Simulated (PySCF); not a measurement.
Here is a job for PySCF.
```python
from pyscf import gto, scf, dft, solvent

mol = gto.Mole()
mol.atom = '''
    Si    1.08039277   -0.27720380    0.51753567
    Cl    2.95382678    0.19800853   -0.04138264
    N     0.05620408    0.44862047   -0.67853899
    Si   -1.66668244    0.45591449   -0.84147265
    Cl   -2.38186842   -0.59770898    0.70074371
    H     0.82016171    0.30277254    1.83017326
    H     0.93764944   -1.72851661    0.49690486
    H     0.53785152    0.95373601   -1.40566045
    H    -2.16086658    1.82724223   -0.75666683
    H    -2.04346141   -0.20261952   -2.08899833
'''
mol.basis = '6-31g'
mol.verbose = 4
mol.build()

mf = dft.RKS(mol)
mf.xc = 'pbe'
mf = mf.PCM()
mf.with_solvent.method = 'IEF-PCM'
mf.with_solvent.eps = 19.264
mf.with_solvent.vdw_scale = 1.0
mf.kernel()
```

What number of basis functions does PBE/6-31G, IEF-PCM(2-propanol) run with PySCF give?

71

Predict the dipole moment from PBE/6-31G, IEF-PCM(2-propanol).

2.58 D

Estimate the HOMO-LUMO gap that PBE/6-31G, IEF-PCM(2-propanol) returns for this input.

5.31 eV

Estimate the Mulliken (on the basis functions themselves) charges in atom order that PBE/6-31G, IEF-PCM(2-propanol) returns for this input.

Si1 0.76, Cl2 -0.32, N3 -1.07, Si4 0.77, Cl5 -0.30, H6 -0.06, H7 -0.06, H8 0.40, H9 -0.06, H10 -0.06

What nuclear repulsion energy does PBE/6-31G, IEF-PCM(2-propanol) give?

423.4415 Eh
